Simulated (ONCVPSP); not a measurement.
**LDA (Perdew-Wang 92) ONCV dataset for Sn (Z = 50), fully relativistic all-electron reference.**

```
Element                 : tin
Generator               : ONCVPSP 4.0.1
Type                    : optimised norm-conserving Vanderbilt (ONCV)
Functional              : LDA (Perdew-Wang 92)
Relativity              : fully relativistic
Frozen core             : [Kr]
Valence charge          : 14
Reference configuration : 4d10 5s2 5p2
Partial waves           : 5s: rc 1.60 bohr, ncon 4, nbas 7, qcut 4.8 1/bohr, 2 projectors, debl 3.2 Ha; 5p: rc 2.25 bohr, ncon 3, nbas 8, qcut 3.3 1/bohr, 2 projectors, debl 2.7 Ha; 4d: rc 1.10 bohr, ncon 4, nbas 7, qcut 8.9 1/bohr, local
Local potential         : the d channel
Core correction         : Teter function, fcfact 1.5, rcfact 1.45
```

Open shells are filled in proportion to 2j + 1.

All-electron outer shells of the reference configuration (LDA (PZ), scalar-relativistic, ld1.x):

```csv
shell,level (eV),outermost node (bohr),outermost maximum (bohr)
4s,-133.65,0.40,0.74
4p,-89.56,0.41,0.79
4d,-25.90,0.39,0.88
5s,-10.81,0.98,2.01
5p,-3.87,1.09,2.55
```

(1) Does the generator finish with these settings?

## Answers

(1) No. ONCVPSP 4.0.1 stopped with "optimize: ERROR ps0norm > uunorm, code will stop": the continuity conditions at rc already need more norm inside rc than the all-electron wave has, so norm conservation cannot be met. It happened in the s channel.

Time and hardware: the ONCVPSP run behind this lasted 0.22 s of wall time on one thread (processor not recorded).
